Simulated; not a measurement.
Problem. Calculated with a radial shooting solver on a logarithmic mesh with Libxc functionals: Dirac Kohn-Sham, PBE, spin-unpolarised, spherical densities, finite nucleus; open shells fill j = l - 1/2 first; Fermi nuclear charge, rms radius of each element as measured or else 0.836 A^(1/3) + 0.57 fm. Each species is in its NIST ground configuration. Rank Br+, I+, F+, At+, Cl+ by radius at which the density is 0.001 e/bohr^3 (bohr), largest first.

Solution. At+ 4.30, I+ 4.18, Br+ 3.82, Cl+ 3.57, F+ 2.75.

Run times: 10 timed runs behind this needed 0.03 to 0.15 s of wall time each (median 0.08 s), on one thread (processor not recorded).
